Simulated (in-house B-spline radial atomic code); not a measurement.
Fr⁸⁺. Computed with a B-spline radial atomic code. Model: all-electron spherical atom, spin shells full or empty, radial basis limit, no spin-orbit coupling, Breit or QED, empty-state partial waves extrapolated as (l+1/2)^-4, RPA, G0W0 and static COHSEX of the highest shell as one setting changes (uncorrelated shells keep exact exchange).

Empty levels are discrete states of a finite basis, so the steps are uneven.

Without the two-electron picture change, core correlation of heavy ions comes too large.

Given: element Fr; charge 8; filled core Xe; hamiltonian one-electron scalar X2C; mean-field start PBE; highest l of empty states 9; nuclear rms radius 5.6951 fm; lowest nl shells left uncorrelated 12; highest mean-field shell 6s up; box radius 7.7 bohr.

Shell: 4f 7 7, 5d 5 5, 6s 1 0 (electrons up and down).

| highest empty level kept (hartree) | RPA correlation energy (hartree) | G0W0 level (eV) | G0W0 minus most complete (meV) | COHSEX level (eV) | linearised minus solved G0W0 (meV) |
| --- | --- | --- | --- | --- | --- |
| 27 | -0.57085 | -123.19 | 49.9 | -125.01 | 7.2 |
| 54 | ? | ? | ? | ? | ? |
| 94.5 | -0.60566 | -123.24 | 5.5 | -125.13 | 7.2 |
| 162 | -0.60742 | -123.24 | 2.1 | -125.14 | 7.3 |
| 270 | -0.60806 | -123.24 | 0.9 | -125.15 | 7.3 |
| 486 | -0.60838 | -123.24 | 0.3 | -125.15 | 7.3 |
| 810 | -0.60851 | -123.24 | 0.1 | -125.15 | 7.3 |
| 1620 | ? | ? | ? | ? | ? |
| 3240 | -0.60858 | -123.24 | 0 | -125.15 | 7.3 |
| 6750 | -0.60859 | -123.24 | 0 | -125.15 | 7.3 |
| 16200 | -0.60859 | -123.24 | 0 | -125.15 | 7.3 |
| 54000 | -0.60859 | -123.24 | 0 | -125.15 | 7.3 |

Q: What follows for highest empty level kept = 54?

A: RPA correlation energy -0.59677 hartree; G0W0 level -123.23 eV; G0W0 minus most complete 15.8 meV; COHSEX level -125.1 eV; linearised minus solved G0W0 7.2 meV.

Q: What follows for highest empty level kept = 1620?

A: RPA correlation energy -0.60856 hartree; G0W0 level -123.24 eV; G0W0 minus most complete 0 meV; COHSEX level -125.15 eV; linearised minus solved G0W0 7.3 meV.

Run times: 12 timed runs behind this took 1.9 to 2.3 s of wall time each (median 2.1 s), on one thread of Arm Neoverse N1. The hosts were shared, so the times are rough.
